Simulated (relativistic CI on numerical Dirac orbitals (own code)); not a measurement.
Calculated levels, Rg LXXVI

Computed by Dirac-Coulomb-Breit CI, separate exchange-only KLI orbitals for each configuration, model QED, unscaled Slater integrals (own radial code, finite nucleus).

Configurations in the expansion (outside the closed core [Ar] 3d10): 4s2 4p6, 4s2 4p5 4d, 4s2 4p5 4f, 4s 4p6 4d, 4s 4p6 4f, 4s2 4p5 5s, 4p6 4d2, 4p5 4d3, 4p5 4d2 4f, 4p5 4d2 5s, 4p6 4f2, 4p5 4d 4f2, 4p5 4f3, 4p5 4f2 5s. Double excitations out of closed p, d and f shells are left out; levels of such configurations are missing from the list, as are those of other unlisted configurations, and high levels can miss mixing partners.

| No. | Configuration | Term | J | E (eV) | % | Lifetime (s) | jj configuration (%) |
| --- | --- | --- | --- | --- | --- | --- | --- |
| 1 | 4s2 4p6 | 1S | 0 | 0.00 | 100 |  | closed (100) |
| 2 | 4s2 4p5 4d | 3P° | 0 | 287.52 | 100 |  | 4p3/2^3 4d3/2 (100) |
| 3 | 4s2 4p5 4d | 3P° | 1 | 298.78 | 61 | 1.66e-11 | 4p3/2^3 4d3/2 (99) |
| 4 | 4s2 4p5 4d | 3F° | 3 | 300.76 | 54 | 1.36e-02 | 4p3/2^3 4d3/2 (100) |
| 5 | 4s2 4p5 4d | 3D° | 2 | 303.59 | 53 | 1.54e-03 | 4p3/2^3 4d3/2 (100) |
| 6 | 4s2 4p5 4d | 3F° | 4 | 452.26 | 100 | 5.09e-08 | 4p3/2^3 4d5/2 (100) |
| 7 | 4s2 4p5 4d | 1D° | 2 | 456.85 | 47 | 4.42e-08 | 4p3/2^3 4d5/2 (100) |
| 8 | 4s2 4p5 4d | 3D° | 3 | 466.13 | 71 | 4.16e-08 | 4p3/2^3 4d5/2 (100) |
| 9 | 4s2 4p5 4d | 1P° | 1 | 497.70 | 59 | 1.76e-13 | 4p3/2^3 4d5/2 (99) |
| 10 | 4s2 4p5 4f | 3D | 1 | 796.47 | 100 | 5.15e-13 | 4p3/2^3 4f5/2 (100) |
| 11 | 4s2 4p5 4f | 3G | 4 | 805.63 | 54 | 4.77e-13 | 4p3/2^3 4f5/2 (100) |
| 12 | 4s2 4p5 4f | 3D | 2 | 807.21 | 53 | 4.88e-13 | 4p3/2^3 4f5/2 (97) |
| 13 | 4s2 4p5 4f | 3F | 3 | 811.85 | 51 | 4.58e-13 | 4p3/2^3 4f5/2 (100) |
| 14 | 4s2 4p5 4f | 3G | 5 | 852.18 | 100 | 9.07e-13 | 4p3/2^3 4f7/2 (100) |
| 15 | 4s2 4p5 4f | 1F | 3 | 858.12 | 44 | 9.11e-13 | 4p3/2^3 4f7/2 (100) |
| 16 | 4s2 4p5 4f | 3F | 4 | 864.35 | 71 | 8.82e-13 | 4p3/2^3 4f7/2 (100) |
| 17 | 4s2 4p5 4f | 1D | 2 | 864.77 | 62 | 1.07e-12 | 4p3/2^3 4f7/2 (97) |
| 18 | 4s2 4p5 4d | 3F° | 2 | 1177.80 | 74 | 9.07e-11 | 4p1/2 4p3/2^4 4d3/2 (100) |
| 19 | 4s2 4p5 4d | 3D° | 1 | 1211.03 | 47 | 2.26e-14 | 4p1/2 4p3/2^4 4d3/2 (100) |
| 20 | 4s2 4p5 4d | 3P° | 2 | 1337.50 | 47 | 1.13e-10 | 4p1/2 4p3/2^4 4d5/2 (100) |
| 21 | 4s2 4p5 4d | 3F° | 3 | 1341.91 | 44 | 7.96e-11 | 4p1/2 4p3/2^4 4d5/2 (100) |
| 22 | 4s 4p6 4d | 3D | 1 | 1418.29 | 100 | 2.00e-14 | 4s 4d3/2 (100) |
| 23 | 4s 4p6 4d | 3D | 2 | 1424.98 | 66 | 2.05e-14 | 4s 4d3/2 (99) |
| 24 | 4s 4p6 4d | 3D | 3 | 1573.97 | 99 | 2.11e-14 | 4s 4d5/2 (99) |
| 25 | 4s 4p6 4d | 1D | 2 | 1588.67 | 66 | 2.08e-14 | 4s 4d5/2 (99) |
| 26 | 4s2 4p5 4f | 3G | 3 | 1684.95 | 73 | 4.70e-13 | 4p1/2 4p3/2^4 4f5/2 (100) |
| 27 | 4s2 4p5 4f | 3F | 2 | 1697.81 | 44 | 3.89e-13 | 4p1/2 4p3/2^4 4f5/2 (99) |
| 28 | 4s2 4p5 4f | 3D | 3 | 1738.22 | 53 | 4.69e-13 | 4p1/2 4p3/2^4 4f7/2 (99) |
| 29 | 4s2 4p5 4f | 3G | 4 | 1739.15 | 41 | 9.18e-13 | 4p1/2 4p3/2^4 4f7/2 (100) |
| 30 | 4s2 4p5 5s | 3P° | 2 | 1900.45 | 100 | 1.41e-11 | 4p3/2^3 5s (100) |

Energies count from the lowest computed level; ° marks odd parity; lifetimes are radiative, by E1, M1, E2, M2, E3 decay to levels of this space only; some are left blank where a channel outside the calculation adds to the decay or the decay crosses a small, uncertain gap. Filled j subshells are mostly left out of the jj labels.

The mean weight of the leading LS term, summed over parents, in these 30 levels is 68 %, and that of the leading jj configuration (from the same eigenvectors) 100 %, so jj coupling describes them better and the LS labels are nominal.

At this charge energies of transitions that change n are usually good to better than 1 %, and those within a shell (Δn = 0) to a few per cent.

LS names give the leading component of a level, which can be under half, so a name can repeat, a term be missing and a line seem to break the LS rules.

Cost: the run behind this took 1.3 s on one thread of Intel Xeon Platinum 8375C (Ice Lake). The host was shared, so the time is rough.
